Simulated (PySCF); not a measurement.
Spin states and ions at one geometry of Ra(OH)2(NH3)

PySCF 2.14.0, RKS PBE, Ra CRENBL with ECP78, O def2-SVP, H def2-SVP, N def2-SVP; non-relativistic Hamiltonian with scalar-relativistic core potentials where named; density fitting; no spin-orbit coupling; singlets restricted, open shells unrestricted. The geometry is relaxed for charge 0, singlet, vacuum:

```xyz
9

Ra    0.0779    0.0767   -0.2538
O     1.9885   -0.4389    1.0765
H     2.5690   -0.4047    1.8539
O    -1.3505    1.4710    1.0451
H    -1.6190    1.9970    1.8154
N    -1.2662   -2.3083    0.9127
H    -0.9919   -2.1059    1.8866
H    -2.2951   -2.3535    0.9305
H    -0.9457   -3.2723    0.7438
```

Energies count from the relaxed state; an electron taken off or put on is at rest in vacuum. Charges and spins are Mulliken's.

Question: Order these states by energy, lowest first.
A. charge -1, doublet, vacuum
B. charge +1, doublet, vacuum
C. charge 0, singlet, vacuum
D. charge 0, triplet, vacuum

Answer: C (0.00 eV), A (0.05 eV), D (3.61 eV), B (7.23 eV).

Question: How do charge and spin on the first atom follow?

Answer: 
```
                     state  spin squared  charge on Ra1 (e)  spin on Ra1 (e)  dipole about the centre of mass (D)
 charge 0, singlet, vacuum          0.00               0.76             0.00                                 4.95
 charge 0, triplet, vacuum          2.00               0.34             0.98                                 4.17
charge +1, doublet, vacuum          0.75               1.23             0.01                                 2.57
charge -1, doublet, vacuum          0.75              -0.16             0.96                                 4.66
```

With an electron taken off (doublet) the charges change, summed by element, by Ra +0.48 e, O +0.36 e, H +0.19 e, N -0.03 e. The vertical ionisation energy is 7.23 eV, against −ε(HOMO) = 4.20 eV of the relaxed state. The level lies 3.0 eV too high, as is usual for semilocal functionals and global hybrids, which keep a self-interaction error.

With an electron put on (doublet) the charges change, summed by element, by Ra -0.91 e, O +0.01 e, H -0.16 e, N +0.06 e. The vertical electron affinity is -0.05 eV, against −ε(LUMO) = 1.40 eV of the relaxed state. The basis has no diffuse functions, which an added electron needs. The added electron's level lies above zero.

Open shells may have lower solutions than those found. Hard to converge, so the more doubtful: charge 0, triplet, vacuum; charge +1, doublet, vacuum.

Time and hardware: 5 timed runs behind this (inputs of 9 atoms) needed 3.6 to 89 s of wall time each (median 36 s), on 2 threads of Arm Neoverse V1. The hosts were shared with other jobs, which can slow a run.
